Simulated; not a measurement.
Problem. Am0.5+, 94.5 electrons, occupied as [Rn] 5f5.5 7s2 7p1 (fractional occupations, a model configuration). Method: Dirac Kohn-Sham, PBE, spin-unpolarised, spherical densities, finite nucleus; open shells are shared between the two j in proportion to 2j + 1; Fermi nuclear charge, rms radius 5.9048 fm; computed with a radial shooting solver on a logarithmic mesh with Libxc functionals. Some entries of the table are withheld. Estimate them.

orbital,occ.,eigenvalue (eV),<1/r> (bohr^-1),r(max) (bohr)
1s1/2,2,-125090.2,129.8,0.007664
2s1/2,2,-23661.91,33.06,0.04622
2p1/2,2,-22871.21,33.07,0.03266
2p3/2,4,-18377.21,23.65,0.04199
3s1/2,2,-6044.188,11.99,0.1307
3p1/2,2,-5677.349,11.91,0.1206
3p3/2,4,-4633.183,9.417,0.1391
3d3/2,4,-4047.866,9.320,0.1067
3d5/2,6,-3839.847,8.834,0.1115
4s1/2,2,-1577.843,5.146,0.2903
4p1/2,2,-1409.556,(1),0.2858
4p3/2,4,-1132.908,(2),0.3212
4d3/2,4,-864.0863,4.007,0.3084
4d5/2,6,-813.7323,3.836,0.3184
4f5/2,6,-459.9547,3.581,(3)
4f7/2,8,-446.4688,3.517,(4)
5s1/2,2,-364.3683,2.307,0.5980
5p1/2,2,-297.1672,2.197,(5)
5p3/2,4,-229.0418,1.876,(6)
5d3/2,4,-130.0350,1.658,0.7337
5d5/2,6,-119.8344,1.592,0.7569
6s1/2,2,-61.6860,0.9803,1.259
6p1/2,2,-41.5903,0.8744,1.364
6p3/2,4,-30.0488,0.7398,1.556
5f5/2,2.35714,-14.8189,1.088,0.9349
5f7/2,3.14286,-13.5125,1.059,0.9529
7s1/2,2,-8.9269,0.3600,3.094
7p1/2,0.333333,-5.2513,0.2901,3.735
7p3/2,0.666667,-4.1187,0.2508,4.294

Solution. 
(1) 4p1/2 <1/r> (bohr^-1): 5.040
(2) 4p3/2 <1/r> (bohr^-1): 4.184
(3) 4f5/2 r(max) (bohr): 0.2688
(4) 4f7/2 r(max) (bohr): 0.2731
(5) 5p1/2 r(max) (bohr): 0.6130
(6) 5p3/2 r(max) (bohr): 0.6851

Time and hardware: the calculation behind this took 0.2 s of wall time on one thread (processor not recorded).
